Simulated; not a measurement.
Nudged elastic band run: BFH₄O₂

Input file:

```yaml
crystal:
  periodic: [false, false, false]
  atoms:
    - { symbol: B, position_ang: [-0.123532, -0.168481, -0.052265] }
    - { symbol: F, position_ang: [-0.205219, -0.879209, 1.103183] }
    - { symbol: O, position_ang: [1.085857, -0.149779, -0.696544] }
    - { symbol: H, position_ang: [1.757619, -0.612931, -0.1778] }
    - { symbol: H, position_ang: [-1.124722, 0.093133, -0.664059] }
    - { symbol: O, position_ang: [-0.020596, 1.693777, 0.949539] }
    - { symbol: H, position_ang: [0.870979, 1.967304, 0.68766] }
    - { symbol: H, position_ang: [0.071513, 1.400887, 1.868785] }
basis:
  gaussian: { orbitals: def2-SVP }
hamiltonian:
  xc: r2scan
  dispersion: d4
neb:
  order_check: false
  images: 7
  f_tol: 0.03
  max_iterations: 60
  final_atoms:
    - { symbol: B, position_ang: [0.21049628, 0.41792497, -0.25652693] }
    - { symbol: F, position_ang: [-0.55942196, -0.22355086, 2.40739456] }
    - { symbol: O, position_ang: [1.46482594, 0.03321987, -0.59697477] }
    - { symbol: H, position_ang: [1.48511566, -0.76274844, -1.14112001] }
    - { symbol: H, position_ang: [-0.79282269, -0.13372388, -0.62863726] }
    - { symbol: O, position_ang: [0.07290141, 1.52526034, 0.54587892] }
    - { symbol: H, position_ang: [0.93829402, 1.90713495, 0.76076123] }
    - { symbol: H, position_ang: [-0.50748966, 0.58118406, 1.92772325] }
  initial_path:
    images:
      - { positions_ang: [[-0.123532, -0.168481, -0.052265], [-0.205219, -0.879209, 1.103183], [1.085857, -0.149779, -0.696544], [1.757619, -0.612931, -0.1778], [-1.124722, 0.093133, -0.664059], [-0.020596, 1.693777, 0.949539], [0.870979, 1.967304, 0.68766], [0.071513, 1.400887, 1.868785]] }
      - { positions_ang: [[-0.08778736, -0.12725719, -0.04176459], [-0.1732695, -0.65429916, 1.24157523], [1.13423118, -0.11765511, -0.68317288], [1.71345151, -0.70398581, -0.32508519], [-1.08723658, 0.06840895, -0.66406181], [0.00355569, 1.67645663, 0.83958767], [0.75833986, 1.89136893, 0.88035622], [0.05061419, 1.31166377, 1.77106435]] }
      - { positions_ang: [[-0.05204271, -0.08603339, -0.03126418], [-0.14132, -0.42938932, 1.37996745], [1.18260537, -0.08553121, -0.66980175], [1.66928402, -0.79504062, -0.47237039], [-1.04975115, 0.04368489, -0.66406462], [0.02770737, 1.65913627, 0.72963634], [0.64570072, 1.81543385, 1.07305244], [0.02971538, 1.22244053, 1.6733437]] }
      - { positions_ang: [[-0.01629807, -0.04480958, -0.02076377], [-0.10937049, -0.20447948, 1.51835968], [1.23097955, -0.05340732, -0.65643063], [1.62511653, -0.88609543, -0.61965558], [-1.01226573, 0.01896084, -0.66406743], [0.05185906, 1.6418159, 0.61968501], [0.53306159, 1.73949878, 1.26574866], [0.00881656, 1.1332173, 1.57562306]] }
      - { positions_ang: [[0.01944657, -0.00358578, -0.01026336], [-0.07742099, 0.02043036, 1.6567519], [1.27935373, -0.02128343, -0.64305951], [1.58094904, -0.97715024, -0.76694078], [-0.9747803, -0.00576322, -0.66407024], [0.07601074, 1.62449554, 0.50973368], [0.42042245, 1.66356371, 1.45844488], [-0.01208225, 1.04399407, 1.47790241]] }
      - { positions_ang: [[0.067209, 0.10179191, -0.07182925], [-0.19792123, -0.04056495, 1.84441257], [1.32572178, -0.0076576, -0.63153832], [1.5569907, -0.92354979, -0.86048559], [-0.9292909, -0.03775338, -0.65521199], [0.07523341, 1.59968674, 0.51876999], [0.54989034, 1.72445652, 1.28402397], [-0.1359341, 0.92829157, 1.59035762]] }
      - { positions_ang: [[0.11497143, 0.20716959, -0.13339515], [-0.31842147, -0.10156025, 2.03207323], [1.37208983, 0.00596822, -0.62001714], [1.53303235, -0.86994934, -0.95403039], [-0.88380149, -0.06974355, -0.64635375], [0.07445608, 1.57487794, 0.5278063], [0.67935823, 1.78534933, 1.10960306], [-0.25978596, 0.81258906, 1.70281283]] }
      - { positions_ang: [[0.16273385, 0.31254728, -0.19496104], [-0.43892172, -0.16255556, 2.2197339], [1.41845789, 0.01959405, -0.60849595], [1.509074, -0.81634889, -1.0475752], [-0.83831209, -0.10173372, -0.63749551], [0.07367874, 1.55006914, 0.53684261], [0.80882613, 1.84624214, 0.93518214], [-0.38363781, 0.69688656, 1.81526804]] }
      - { positions_ang: [[0.21049628, 0.41792497, -0.25652693], [-0.55942196, -0.22355086, 2.40739456], [1.46482594, 0.03321987, -0.59697477], [1.48511566, -0.76274844, -1.14112001], [-0.79282269, -0.13372388, -0.62863726], [0.07290141, 1.52526034, 0.54587892], [0.93829402, 1.90713495, 0.76076123], [-0.50748966, 0.58118406, 1.92772325]] }
```

Launched with:

```bash
$ dft run input.yaml --threads 2 --pin off --max-ram 3072MiB --backend cpu --events-out ev --progress --plain --runs-dir out
```

Output, in part (warnings, iteration lines, the closing report on the highest movable image, with atoms numbered from 0):

```
NEB end point (image 0): max|allowed force component| = 2.100e-2 eV/Å (the criterion of neb.relax_end_points is 1.000e-2)
NEB end point (image 8): max|allowed force component| = 1.242e-2 eV/Å (the criterion of neb.relax_end_points is 1.000e-2)
NEB iter   1: max|band force component| = 2.889e1 eV/Å  barrier→ = 5.8292 eV  barrier← = 5.7167 eV  Δτ_max = 0.2000 Å  (227 SCF iters)
NEB iter   2: max|band force component| = 3.396e0 eV/Å  barrier→ = 2.9132 eV  barrier← = 2.8006 eV  Δτ_max = 0.2000 Å  (228 SCF iters)
NEB iter   3: max|band force component| = 2.333e0 eV/Å  barrier→ = 1.9682 eV  barrier← = 1.8556 eV  Δτ_max = 0.1959 Å  (210 SCF iters)
NEB iter   4: max|band force component| = 1.152e0 eV/Å  barrier→ = 1.2046 eV  barrier← = 1.0920 eV  Δτ_max = 0.1968 Å  (205 SCF iters)
NEB iter   5: max|band force component| = 1.527e0 eV/Å  barrier→ = 0.9760 eV  barrier← = 0.8634 eV  Δτ_max = 0.0978 Å  (204 SCF iters)
NEB iter   6: max|band force component| = 6.345e-1 eV/Å  barrier→ = 0.8149 eV  barrier← = 0.7024 eV  Δτ_max = 0.1062 Å  (190 SCF iters)
NEB iter   7: max|band force component| = 6.938e-1 eV/Å  barrier→ = 0.6961 eV  barrier← = 0.5836 eV  CI = image 4  Δτ_max = 0.1415 Å  (197 SCF iters)
NEB iter   8: max|band force component| = 7.681e-1 eV/Å  barrier→ = 0.8044 eV  barrier← = 0.6918 eV  CI = image 4  Δτ_max = 0.0727 Å  (202 SCF iters)
NEB iter   9: max|band force component| = 2.672e-1 eV/Å  barrier→ = 0.7776 eV  barrier← = 0.6651 eV  CI = image 4  Δτ_max = 0.1428 Å  (191 SCF iters)
NEB iter  10: max|band force component| = 2.256e-1 eV/Å  barrier→ = 0.7731 eV  barrier← = 0.6605 eV  CI = image 4  Δτ_max = 0.0302 Å  (188 SCF iters)
NEB iter  11: max|band force component| = 7.914e-2 eV/Å  barrier→ = 0.7714 eV  barrier← = 0.6588 eV  CI = image 4  Δτ_max = 0.0156 Å  (187 SCF iters)
NEB iter  12: max|band force component| = 7.836e-2 eV/Å  barrier→ = 0.7714 eV  barrier← = 0.6588 eV  CI = image 4  Δτ_max = 0.0063 Å  (185 SCF iters)
NEB iter  13: max|band force component| = 2.546e-2 eV/Å  barrier→ = 0.7713 eV  barrier← = 0.6587 eV  CI = image 4  Δτ_max = 0.0000 Å  (350 SCF iters)
Total energy: -7545.06959842 eV, -277.2761935099 hartree
Atom 0 at     0.067087     0.240477     0.052884 Å, force     0.005306     0.006183     0.004656 eV/Å
Atom 1 at    -0.313774    -0.350950     1.608322 Å, force     0.001583    -0.000807    -0.001581 eV/Å
Atom 2 at     1.373478    -0.046181    -0.258774 Å, force    -0.019374    -0.010408    -0.006260 eV/Å
Atom 3 at     1.457512    -0.800163    -0.851780 Å, force     0.014556     0.004498     0.003394 eV/Å
Atom 4 at    -0.870952    -0.073568    -0.635362 Å, force    -0.001854     0.000469    -0.001628 eV/Å
Atom 5 at    -0.031392     1.599534     0.711729 Å, force    -0.004397     0.001194    -0.002032 eV/Å
Atom 6 at     0.864402     1.968695     0.772930 Å, force     0.001999    -0.003623     0.000669 eV/Å
Atom 7 at    -0.234462     0.806857     1.618549 Å, force     0.002180     0.002494     0.002783 eV/Å
Dipole moment:     0.291830     0.165144    -0.101806 e Å
```

It converged. A vibrational analysis at the climbing image gives one clearly imaginary mode, 866i cm⁻¹: a first-order saddle point. The orbitals stay closed-shell, which can raise the energy where a bond breaks towards radicals; this wasn't checked here.

Final band (atoms are numbered from 1 in the order of the input):

| image | path coordinate (Å) | energy (eV) | B1–F2 (Å) | O6–H8 (Å) | B1–O6 (Å) |
| --- | --- | --- | --- | --- | --- |
| 0 | 0.00 | 0.00 | 1.36 | 0.97 | 2.12 |
| 1 | 0.53 | 0.07 | 1.38 | 0.97 | 1.83 |
| 2 | 1.06 | 0.10 | 1.38 | 0.97 | 1.74 |
| 3 | 1.60 | 0.19 | 1.43 | 0.99 | 1.69 |
| 4 | 2.13 | 0.77 | 1.71 | 1.22 | 1.51 |
| 5 | 2.47 | 0.46 | 2.03 | 1.50 | 1.43 |
| 6 | 2.81 | 0.19 | 2.40 | 1.71 | 1.39 |
| 7 | 3.15 | 0.12 | 2.69 | 1.79 | 1.38 |
| 8 | 3.49 | 0.11 | 2.85 | 1.77 | 1.37 |

Time of the run: 55 s on 2 threads of AMD EPYC 9R45 96-Core Processor (Zen 5) (shared host), peak memory 0.17 GiB.
